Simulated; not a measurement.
Reactions of CH$_{9}$BSi$_{2}$ (`B[SiH](C)[SiH3]`).

Calculated with an electronic-structure code (gas phase, PBE0-D4/def2-TZVP geometries, no zero-point term in ΔE). CCSD(T)/CBS adds triple-zeta CCSD(T) − MP2 to the extrapolated MP2 energy (def2 sets, frozen cores). This one scheme is used for every species. Double bonds are as drawn, so ΔE can hold a change between cis and trans. Functionals use def2-TZVPP. B3LYP here is the variant with VWN-RPA as its local correlation; programs differ in this. def2 core potentials past Kr. For Br, Sb outer-core shells are correlated without core-valence functions, which leaves a few kJ/mol of doubt a bond. Scalar relativity is left out up to krypton. Each species was taken in one conformer, which may not be the lowest. Close contacts that the SMILES don't draw, and that count in the energies: H···Al 1.96 Å in `C[SiH]([SiH3])[S][AlH2]`.

```tsv
reaction	ωB97X-V (kJ/mol)	r2SCAN-D4 (kJ/mol)	B3LYP-D4 (kJ/mol)
`B[SiH](C)[SiH3]` + `[AlH2][SH]` → `C[SiH]([SiH3])[S][AlH2]` + BH₃	-80	-81	-76
`B[SiH](C)[SiH3]` + `N=C1C[SiH2]1` → `[SiH3]/N=C1\C[SiH2]1` + `B[SiH2]C`	-24	-18	-26
`B[SiH](C)[SiH3]` + `F/C=C/Br` → `C/C(F)=C/Br` + `B[SiH2][SiH3]`	3	4	6
`B[SiH](C)[SiH3]` + `[SbH3]` → `C[SiH]([SiH3])[SbH2]` + BH₃	-49	-45	-52
`B[SiH](C)[SiH3]` + `C=[CH][Al]([CH3])[CH3]` → `B[SiH](C)C` + `C=[CH][Al]([CH3])[SiH3]`	4	10	8
`B[SiH](C)[SiH3]` + `F[SiH2][S][AlH2]` → `C[SiH]([SiH3])[S][AlH2]` + `B[SiH2]F`	8	8	12
`B[SiH](C)[SiH3]` + `C[Si](N)(O)[SiH3]` → `N[Si](O)([SiH3])[SiH3]` + `B[SiH](C)C`	23	28	24
`B[SiH](C)[SiH3]` + `[NH2][AlH2]` → `C[SiH]([SiH3])[NH][AlH2]` + BH₃	-63	-55	-64
`B[SiH](C)[SiH3]` + `O[SiH3]` → `B[SiH]([SiH3])O[SiH3]` + CH₄	-105	-104	-112
`B[SiH](C)[SiH3]` + `BN([SiH3])CC` → `BN(B)CC` + `C[SiH]([SiH3])[SiH3]`	-91	-91	-91
```

Task: Give the CCSD(T)/CBS values in the same order. (Best estimate.)

Result: the program gave: -84, -25, 7, -58, 5, 9, 25, -65, -105, -89 kJ/mol.

Largest T1 diagnostic: 0.014, for `[SiH3]/N=C1\C[SiH2]1`.

Wall-clock times of runs on species here (4 to 15 atoms): PBE0-D4/def2-TZVPP single point (27 runs), 0.25 to 8 s each on 2 to 4 threads, plus one NVIDIA H100 GPU for 3 of the runs; PBE0-D4/def2-TZVP vibrational analysis (18 runs), 1.7 s to 7.2 min each on 2 to 4 threads. They ran on various AMD EPYC, Arm Neoverse and Intel Xeon processors (where recorded). Some hosts and some GPUs were shared with other jobs. The program was a development build.
